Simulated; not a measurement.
Au, charge +1, singlet (core potentials on Au).

Input for the program:
Input:
```yaml
crystal:
  periodic: [false, false, false]
  atoms:
    - {symbol: Au, position_ang: [0.00000000, 0.00000000, 0.00000000]}
basis:
  gaussian:
    orbitals: def2-SVP
hamiltonian:
  xc: pbe0
total_charge: 1
```

### Question
What does this run give for the total energy, number of basis functions?

### Answer

```json
{
  "total_energy": "-135.3576 Eh",
  "number_of_basis_functions": "32"
}
```
